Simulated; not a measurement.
A set of 12 reactions (substitution), with CCSD(T)/CBS values in kJ/mol:

```
                                                                 reaction     ΔE
                                `CC[SiH2]C` + `OBF` → `CCOBF` + `C[SiH3]`   72.3
                                  `C=C(O)B(C)N` + H–F → `C=C(O)F` + `CBN`   72.7
`C[CH2][In]([F])[CH2]C` + `[OH][SnH3]` → `CC[O][SnH3]` + `C[CH2][InH][F]`   63.9
                      `CCC(O)(O)F` + `N[SiH3]` → `OC(O)(F)N[SiH3]` + `CC`    1.9
                               `C[SiH2]BCCl` + HCl → `ClCCl` + `B[SiH2]C`   94.2
                                    `C=CCCC` + `O=CO` → `C=CCOC=O` + `CC`   38.6
      `C=[CH][AlH][F]` + `O[Si](O)(O)S` → `C=CS[Si](O)(O)O` + `[F][AlH2]`   55.6
                       `NC[O][SbH2]` + `N=CS` → `NC/N=C/S` + `[OH][SbH2]`  -10.2
                      `C=[CH][AlH][F]` + `OCCO` → `C=COCCO` + `[F][AlH2]`   55.4
                                   `CSC` + `CC(=N)N` → `CNC(C)=N` + CH₃SH   16.2
                        `[CH3][Zn][CH]=N` + `BO` → `BOC=N` + `[CH3][ZnH]`   12.7
              `C=CS[Si](Cl)(Cl)Cl` + `CCN` → `C=CNCC` + `S[Si](Cl)(Cl)Cl`  -10.4
```

Calculated with an electronic-structure code (gas phase, PBE0-D4/def2-TZVP geometries, no zero-point term in ΔE). CCSD(T)/CBS adds triple-zeta CCSD(T) − MP2 to the extrapolated MP2 energy (def2 sets, frozen cores). This one scheme is used for every species. Functionals use def2-TZVPP. B3LYP here is the variant with VWN-RPA as its local correlation; programs differ in this. Elements past krypton have def2 core potentials. For In, Sb, Sn outer-core shells are correlated without core-valence functions, which leaves a few kJ/mol of doubt a bond. Scalar relativity is left out up to krypton. One conformer a species, not always the lowest. Close contacts that the SMILES don't draw, and that count in the energies: Cl···B 2.17 Å in `C[SiH2]BCCl`.

**Question.** Give the mean, mean absolute and largest difference (level minus CCSD(T)/CBS, kJ/mol) for: r2SCAN-D4, PBE0-D4, B3LYP-D4, PBE, B3LYP, HF/def2-TZVPP, MP2/def2-TZVPP, SCS-MP2/def2-TZVPP, CCSD(T)/def2-TZVPP, HF/def2-QZVPP, MP2/def2-QZVPP, SCS-MP2/def2-QZVPP, MP2/CBS(def2), CCSD/CBS(def2). (Best estimate.)

**Answer.** The calculation gave: 
```
             level   mean  mean absolute  largest
         r2SCAN-D4   -5.8            7.1    -21.4
           PBE0-D4   -4.7            5.7    -15.7
          B3LYP-D4   -6.8            7.5    -17.5
               PBE   -6.1            6.6    -25.7
             B3LYP   -8.9            9.8    -30.3
     HF/def2-TZVPP  -14.2           16.8    -38.5
    MP2/def2-TZVPP    1.4            2.8      7.0
SCS-MP2/def2-TZVPP   -2.4            2.4     -6.7
CCSD(T)/def2-TZVPP   -1.9            2.7     -5.5
     HF/def2-QZVPP  -14.5           17.0    -38.3
    MP2/def2-QZVPP    2.4            3.5      8.8
SCS-MP2/def2-QZVPP   -1.3            1.6     -5.7
     MP2/CBS(def2)    3.3            4.4     10.6
    CCSD/CBS(def2)   -1.1            2.1     -5.4
```

The largest T1 diagnostic in the set is 0.016, for `O=CO` (customary mark 0.02).

CCSD(T)/CBS is a level of theory with its own doubt, and the functionals carry their triple-zeta basis error, so these figures describe this set and don't rank the functionals.

Wall-clock times of runs on species here (2 to 16 atoms): PBE0-D4/def2-TZVPP single point (45 runs), 0.15 to 15 s each on 2 to 4 threads, plus one NVIDIA H100 GPU for 6 of the runs; B3LYP-D4/def2-TZVPP single point (45 runs), 0.25 to 16 s each on 2 to 4 threads, plus one NVIDIA H100 GPU for 6 of the runs; MP2/def2-QZVPP single point (29 runs), 3.6 to 46 s each on 2 to 4 threads, plus one NVIDIA H100 GPU for 7 of the runs; PBE0-D4/def2-TZVP relaxation (45 runs), 0.65 s to 1.7 min each on 2 to 4 threads, plus one NVIDIA H100 GPU for 7 of the runs; CCSD(T)/def2-QZVPP single point (13 runs), 0.75 s to 8 min each on 2 to 4 threads, plus one NVIDIA H100 GPU for 2 of the runs; PBE0-D4/def2-TZVP vibrational analysis (32 runs), 1.2 s to 3.5 min each on 2 to 4 threads, plus one NVIDIA H100 GPU for one of the runs. They ran on various AMD EPYC, Arm Neoverse and Intel Xeon processors (where recorded). Some hosts and some GPUs were shared, and the program was a development build.
